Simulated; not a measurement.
A nudged elastic band was laid between two geometries of BF2H3Si + H2S (10 atoms, charge 0, multiplicity 1).

All numbers below come from an electronic-structure code, RKS PBE0-D4/6-31G*.

```yaml
movable_images: 9
climbing_image: yes
spring: 5.0 eV/Å²
optimiser: quadratic models (default)
start_path: through a guess of the saddle point
force_threshold: 0.05 eV/Å
iteration_limit: 60
end_points: relaxed
```

Initial state:

```xyz
10
Properties=species:S:1:pos:R:3
B -0.661 -0.630 -1.039
Si 1.234 -0.661 -0.318
F -1.484 -1.650 -0.861
F -1.105 0.364 -1.797
H -0.291 1.367 2.128
S -1.446 1.052 1.514
H 1.778 0.722 -0.190
H 2.136 -1.424 -1.231
H 1.278 -1.315 1.021
H -1.438 2.175 0.774
```

Final state:

```xyz
10
Properties=species:S:1:pos:R:3
B -1.787 0.083 -0.577
Si 1.868 -0.562 0.325
F -2.131 -1.183 -0.697
F -0.820 0.555 -1.348
H 0.633 -0.409 1.142
S -2.650 1.121 0.622
H 2.279 0.765 -0.206
H 1.606 -1.494 -0.802
H 2.952 -1.111 1.185
H -1.949 2.235 0.354
```

Q: What changes between the two ends?

A: Bonds broken: B1–Si2, H5–S6. Bonds formed: B1–S6, Si2–H5. BF2H3Si + H2S becomes BF2HS + H4Si.

Q: Give the energies along the band, and the barrier.

A: It converged. The highest image is number 4 of 0 to 10, 1.23 eV above the first end and 2.06 eV above the last; the last end lies 0.83 eV below the first. A vibrational analysis at the climbing image gives one clearly imaginary mode, 958i cm⁻¹: a first-order saddle point. The orbitals stay closed-shell, which can raise the energy where a bond breaks towards radicals; this wasn't checked here.

```
image  path coordinate (Å)  energy (eV)  B1–Si2 (Å)  H5–S6 (Å)  B1–S6 (Å)
    0                 0.00         0.00        2.03       1.35       3.16
    1                 0.62         0.04        2.04       1.34       3.03
    2                 1.25         0.18        2.04       1.35       3.09
    3                 1.87         0.53        2.04       1.37       2.68
    4                 2.50         1.23        2.18       1.61       2.14
    5                 3.06         0.21        2.52       2.11       1.90
    6                 3.62        -0.44        2.94       2.48       1.83
    7                 4.18        -0.70        3.29       2.75       1.81
    8                 4.74        -0.80        3.56       3.06       1.81
    9                 5.31        -0.82        3.73       3.38       1.81
   10                 5.87        -0.83        3.82       3.66       1.81
```

Q: What is the geometry of the highest image?

A: 
```xyz
10
Properties=species:S:1:pos:R:3:forces:R:3
B -0.844 -0.205 -0.430 0.00 -0.01 0.04
Si 1.289 -0.476 -0.058 0.01 -0.01 0.00
F -1.406 -1.427 -0.386 -0.01 0.01 -0.01
F -0.941 0.546 -1.543 -0.01 0.00 -0.02
H -0.270 0.322 0.773 -0.02 0.01 -0.01
S -1.713 0.897 1.182 0.02 0.00 0.00
H 2.071 0.788 -0.133 0.00 0.01 0.01
H 1.573 -1.324 -1.248 0.00 0.00 0.00
H 1.633 -1.213 1.187 0.00 0.00 0.00
H -1.391 2.093 0.656 0.00 0.00 0.00
```

Q: What are the harmonic wavenumbers there?

A: 958i, 122, 155, 186, 226, 268, 306, 349, 479, 550, 558, 692, 741, 913, 920, 942, 1087, 1159, 1373, 1627, 2257, 2279, 2283, 2744 cm⁻¹.

The band took 14 iterations and about 8 core-minutes.

Run time: 4 min on 2 threads of Intel(R) Xeon(R) Platinum 8488C (Sapphire Rapids) (shared host), peak memory 0.22 GiB.
